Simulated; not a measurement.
# Energy profile

The step: CH₆OSi ([CH3][SiH2][OH]) + NH₃ → CH₇NSi ([CH3][SiH2][NH2]) + H₂O; bonds formed: Si1–N7, O2–H6; bonds broken: Si1–O2, H6–N7 (atoms numbered as in the saddle structure below).

```tsv
atom	x (Å)	y (Å)	z (Å)
Si1	-0.3685	-0.4524	0.4508
O2	-1.0569	0.8110	-1.0138
H3	0.2627	-1.6093	1.2172
H4	-1.7962	-0.6872	0.7741
C5	0.6128	0.9605	1.2019
H6	-0.3588	-0.1008	-1.5988
N7	0.1437	-1.1276	-1.2346
H8	-0.7467	1.7175	-1.0111
H9	0.0507	1.8959	1.2201
H10	1.5238	1.1315	0.6177
H11	0.9244	0.7089	2.2175
H12	1.1403	-1.2643	-1.3456
H13	-0.3312	-1.9836	-1.4955
```

Electronic energies by CCSD(T) at an estimated basis limit (MP2 extrapolated from triple and quadruple zeta, plus CCSD(T) − MP2 in triple zeta), on PBE0-D4/def2-TZVP structures; CH9NOSi, singlet; no counterpoise correction. Basis: def2-TZVPP and def2-QZVPP; cores frozen in the correlated methods. Extrapolation: Hartree–Fock as exp(−7.88 √X), correlation as X^−2.97.

Task: Give the profile in eV, counted from the separated reactants. (To be estimated.)

Result: The calculation gives:
```tsv
point	eV
separated: CH6OSi (linked as [CH3][SiH2][OH]; Si1, O2, H3, H4, C5, H8, H9, H10, H11; singlet) + NH3 (H6, N7, H12, H13; singlet)	0.000
start structure	-0.095
saddle	1.447
end structure	0.183
separated: CH7NSi (linked as [CH3][SiH2][NH2]; Si1, H3, H4, C5, N7, H9, H10, H11, H12, H13; singlet) + H2O (O2, H6, H8; singlet)	0.441
```

T1 diagnostic: at most 0.011.

For scale, one of the runs: CCSD(T)/def2-TZVPP, 261 basis functions, launched by `dft run in.yaml --threads 4 --pin off --events-out ev --progress --plain --max-ram 9574MiB`. Time: 3.1 min of wall clock on 4 CPU threads of an Arm Neoverse V1; the host was shared. Peak host memory: 6.3 GiB.
